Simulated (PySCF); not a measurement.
CH3AlClFO. Atoms are numbered in the order given.

```xyz
8

Al     0.2792    -0.1111     0.0000
F      1.9353    -0.0379     0.0000
Cl    -0.6404    -1.9779     0.0000
O     -0.6599     1.2740     0.0000
C     -0.5487     2.6699     0.0000
H     -1.0454     3.0921    -0.8911
H      0.5018     3.0140     0.0000
H     -1.0454     3.0921     0.8911
```
Charge 0, spin multiplicity 1.

The structure is a stationary point at B3LYP-D3(BJ)/def2-SVP. The structure was generated by enumeration; whether it is a known compound was not checked. The values are those of a single conformer.

All values below come from PySCF with PBE/def2-TZVP.

ESP charges are fitted to the potential on shells at 1.4 to 2.0 van der Waals radii. Atomic charges (e):

```tsv
atom	IAO	Mulliken	Löwdin	meta-Löwdin	ESP fit
Al1	1.29	0.61	-0.41	1.18	0.97
F2	-0.55	-0.30	0.00	-0.51	-0.39
Cl3	-0.33	-0.21	0.34	-0.30	-0.28
O4	-0.64	-0.25	0.11	-0.60	-0.52
C5	-0.20	-0.21	-0.36	-0.12	0.10
H6	0.14	0.12	0.11	0.12	0.04
H7	0.13	0.12	0.11	0.10	0.03
H8	0.14	0.12	0.11	0.12	0.04
```
